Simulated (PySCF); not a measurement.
Molecule: SMILES Cc1nsc(Cl)n1, C3H3ClN2S.

Cartesian coordinates in Å; atom numbers follow the order of the lines, from 1:
```xyz
10

C    -1.6655    0.1528   -0.2199
C    -0.2234   -0.1819   -0.1555
N     0.1942   -1.4048    0.0324
S     1.8215   -1.4684    0.0476
C     1.8927    0.2669   -0.2146
Cl    3.3295    1.1326   -0.3333
N     0.7149    0.7857   -0.2988
H    -1.9446    0.3602   -1.2517
H    -1.8598    1.0451    0.3695
H    -2.2506   -0.6835    0.1489
```

Frames of a GFN2-xTB Langevin trajectory at 300 K; GIAO PBE0/pcSseg-1 shieldings in PySCF 2.14, gas phase, non-relativistic; equivalent atoms averaged within each frame.

Scale: 13C (σ = 186.93 ppm) and 1H (σ = 31.72 ppm) against TMS; NH3 for 15N (σ = 267.73 ppm); CS2 for 33S (σ = 503.73 ppm); 35Cl (σ = 949.78 ppm) vs HCl (reference shieldings calculated alike). The references are static minima.

Q: How do the shifts (ppm) fluctuate along the trajectory?

A: 
```
         time (fs)     C5     C2    C1     N3     N7   S4  Cl6  H8/H9/H10
               250  185.7  166.5  23.6  333.4  328.8  482  280       3.33
               425  190.1  174.2  22.6  319.7  347.4  445  306       3.54
               625  195.0  178.8  23.2  314.7  378.0  399  377       3.34
               800  199.8  179.2  27.9  318.4  334.0  537  291       3.36
              1000  195.9  178.1  22.3  350.9  310.3  469  336       3.12
    mean of frames  193.3  175.4  23.9  327.4  339.7  466  318       3.34
standard deviation    5.5    5.3   2.3   14.9   25.2   51   39       0.15
```

5 frames give an uncertainty of the mean of about the standard deviation over 2.2 at best, since frames this close in time may not be independent; classical motion lacks zero-point vibration, and the reference would need the same averaging.

Cost: 5 timed runs behind this (PBE0/pcSseg-1 NMR shielding; inputs of 10 atoms) took 11 to 14 s of wall time each (median 11 s), on one thread of Arm Neoverse V2. The hosts were shared with other jobs.
